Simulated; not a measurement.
# Energy profile

The step: CH₅InOS ([CH3][In]([OH])[SH]) → CH₃InS ([CH3][In][S]) + H₂O (still joined by a long In–O bond); bonds formed: O2–H4; bonds broken: S3–H4; bonds weakened to dative contacts: In1–O2 (atoms numbered as in the saddle structure below).

```
atom    x (Å)    y (Å)    z (Å)
 In1  -0.4591  -0.4826   0.0606
  O2  -0.0476   0.2549  -1.9204
  S3  -1.6277  -1.9310  -1.2801
  H4  -0.7963  -0.8362  -2.0938
  C5   0.4137   0.5410   1.6919
  H6   0.8114   0.2891  -2.3507
  H7  -0.0288   0.2129   2.6308
  H8   0.2489   1.6100   1.5575
  H9   1.4855   0.3417   1.7042
```

Electronic energies by CCSD(T) at an estimated basis limit (MP2 extrapolated from triple and quadruple zeta, plus CCSD(T) − MP2 in triple zeta), on PBE0-D4/def2-TZVP structures; CH₅InOS, closed shell; no counterpoise correction. Computed with an electronic-structure code (basis: def2-TZVPP and def2-QZVPP); correlated methods freeze the cores. Filled d shells of the heavier atoms are correlated. Core potentials replace the inner electrons of the atoms past krypton. The def2 sets are not built for correlating such inner shells, so the correlated values are less sure here. Extrapolation: Hartree–Fock as exp(−7.88 √X), correlation as X^−2.97.

Problem. Give the profile in kcal/mol, counted from the start structure. (An estimate is asked for; the value comes from the calculation.)

Solution. Computed:
| point | kcal/mol |
| --- | --- |
| start structure | 0.00 |
| saddle | 21.78 |
| end structure | 8.34 |
| separated: CH₃InS (linked as [CH3][In][S]; In1, S3, C5, H7, H8, H9; singlet) + H₂O (O2, H4, H6; singlet) | 20.17 |

T1 diagnostic: at most 0.019.

For scale, one of the runs: CCSD(T)/def2-TZVPP, 224 basis functions, launched by `dft run in.yaml --threads 4 --pin off --events-out ev --progress --plain --max-ram 9574MiB`. Hardware: 4 CPU threads of an Arm Neoverse V1, shared host. Wall time 2.5 min; peak host memory 3.9 GiB.
